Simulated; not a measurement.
Cu(acnac)(AsMe3) (C8H17AsCuNO). The state is a singlet with charge 0. Geometry PBE-D4/def2-SVP; atoms count from 1.

```xyz
29

Cu   -0.182   -0.532   -0.350
O    -0.149    1.204    0.678
C    -1.209    1.913    0.782
C    -1.060    3.194    1.588
C    -2.479    1.612    0.228
C    -2.838    0.482   -0.554
C    -4.264    0.410   -1.070
N    -2.006   -0.506   -0.884
H    -1.996    3.781    1.661
H    -0.707    2.946    2.611
H    -0.271    3.827    1.129
H    -3.281    2.338    0.421
H    -4.930    1.135   -0.567
H    -4.682   -0.608   -0.928
H    -4.289    0.626   -2.160
H    -2.470   -1.224   -1.451
As    1.922   -1.342   -0.207
C     3.039   -1.509   -1.818
C     3.046   -0.150    0.880
C     2.300   -3.068    0.658
H     4.075   -1.802   -1.553
H     3.053   -0.537   -2.347
H     2.598   -2.270   -2.491
H     2.996    0.864    0.441
H     2.609   -0.096    1.896
H     4.095   -0.500    0.932
H     1.852   -3.068    1.670
H     1.837   -3.881    0.067
H     3.392   -3.241    0.737
```

Estimate the Mulliken populations from the PBE0/def2-TZVP orbitals of the program.


```json
{"atom": "Cu1", "charge (e)": "-0.14", "d electrons": "9.83"}
{"atom": "O2", "charge (e)": "-0.48", "d electrons": "–"}
{"atom": "C3", "charge (e)": "0.40", "d electrons": "–"}
{"atom": "C4", "charge (e)": "-0.38", "d electrons": "–"}
{"atom": "C5", "charge (e)": "-0.44", "d electrons": "–"}
{"atom": "C6", "charge (e)": "0.30", "d electrons": "–"}
{"atom": "C7", "charge (e)": "-0.41", "d electrons": "–"}
{"atom": "N8", "charge (e)": "-0.37", "d electrons": "–"}
{"atom": "H9", "charge (e)": "0.12", "d electrons": "–"}
{"atom": "H10", "charge (e)": "0.13", "d electrons": "–"}
{"atom": "H11", "charge (e)": "0.13", "d electrons": "–"}
{"atom": "H12", "charge (e)": "0.10", "d electrons": "–"}
{"atom": "H13", "charge (e)": "0.13", "d electrons": "–"}
{"atom": "H14", "charge (e)": "0.13", "d electrons": "–"}
{"atom": "H15", "charge (e)": "0.14", "d electrons": "–"}
{"atom": "H16", "charge (e)": "0.21", "d electrons": "–"}
{"atom": "As17", "charge (e)": "0.54", "d electrons": "–"}
{"atom": "C18", "charge (e)": "-0.47", "d electrons": "–"}
{"atom": "C19", "charge (e)": "-0.46", "d electrons": "–"}
{"atom": "C20", "charge (e)": "-0.47", "d electrons": "–"}
{"atom": "H21", "charge (e)": "0.14", "d electrons": "–"}
{"atom": "H22", "charge (e)": "0.15", "d electrons": "–"}
{"atom": "H23", "charge (e)": "0.15", "d electrons": "–"}
{"atom": "H24", "charge (e)": "0.16", "d electrons": "–"}
{"atom": "H25", "charge (e)": "0.15", "d electrons": "–"}
{"atom": "H26", "charge (e)": "0.14", "d electrons": "–"}
{"atom": "H27", "charge (e)": "0.15", "d electrons": "–"}
{"atom": "H28", "charge (e)": "0.15", "d electrons": "–"}
{"atom": "H29", "charge (e)": "0.14", "d electrons": "–"}
```
Mulliken values and Mayer orders depend strongly on the basis.

And the Mayer bond orders between bonded heavy atoms (over 0.3)?

Cu1–O2 0.39 (2.02 Å); Cu1–N8 0.73 (1.90 Å); Cu1–As17 0.92 (2.26 Å); O2–C3 1.50 (1.28 Å); C3–C4 0.98 (1.52 Å); C3–C5 1.37 (1.42 Å); C5–C6 1.36 (1.42 Å); C6–C7 0.94 (1.52 Å); C6–N8 1.54 (1.33 Å); As17–C18 0.95 (1.97 Å); As17–C19 0.99 (1.97 Å); As17–C20 0.95 (1.97 Å).
